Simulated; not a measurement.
The berkelium ion Bk2+ inside a hard spherical wall (all orbitals vanish at R), configuration held at [Rn] 5f9 and not refilled when levels cross. All-electron calculation, scalar-relativistic Kohn-Sham, PBEsol, spin-unpolarised, spherical densities, finite nucleus; Fermi nuclear charge, rms radius 5.82 fm (estimated from 0.836 A^(1/3) + 0.57 fm). Program: a radial shooting solver on a logarithmic mesh with Libxc functionals. Eigenvalues in eV, with the zero of energy where the potential of the charges vanishes at infinity; a dash marks a level that is unbound or too diffuse for the functional's potential to be trusted. A positive occupied level is held by the wall or, in an anion where self-interaction has pushed it up, behind a barrier. The pressure on the wall is -dE/dV.

R (bohr)  E (hartree)  kinetic (hartree)    e(5d)    e(6s)    e(6p)    e(5f)  e(7s, empty)  e(6d, empty)  pressure (GPa)
free      -32039.8996          38526.261  -135.36  -68.496  -37.885  -17.639       -15.011       -13.092               0
20        -32039.8996          38526.261  -135.36  -68.496  -37.885  -17.639       -15.011       -13.092        < 0.0001
12        -32039.8996          38526.261  -135.36  -68.496  -37.885  -17.639       -15.011       -13.092        < 0.0001
8         -32039.8996          38526.262  -135.36  -68.494  -37.884  -17.637       -14.982       -13.078         0.00129
7         -32039.8994          38526.263  -135.35  -68.487  -37.877  -17.629       -14.878       -13.033          0.0125
6         -32039.8986          38526.271  -135.30  -68.447  -37.843  -17.584       -14.462       -12.855           0.133
3.5       -32039.6378          38528.184  -131.35  -65.333  -34.707  -13.958         1.396        -5.587             121
2.5       -32036.6996          38544.241  -114.03  -50.912  -16.789    2.596        62.351        23.957            3130

Cost: 8 timed runs behind this took 0.15 to 0.18 s of wall time each (median 0.17 s), on one thread of Arm Neoverse V2. The hosts were shared with other jobs.
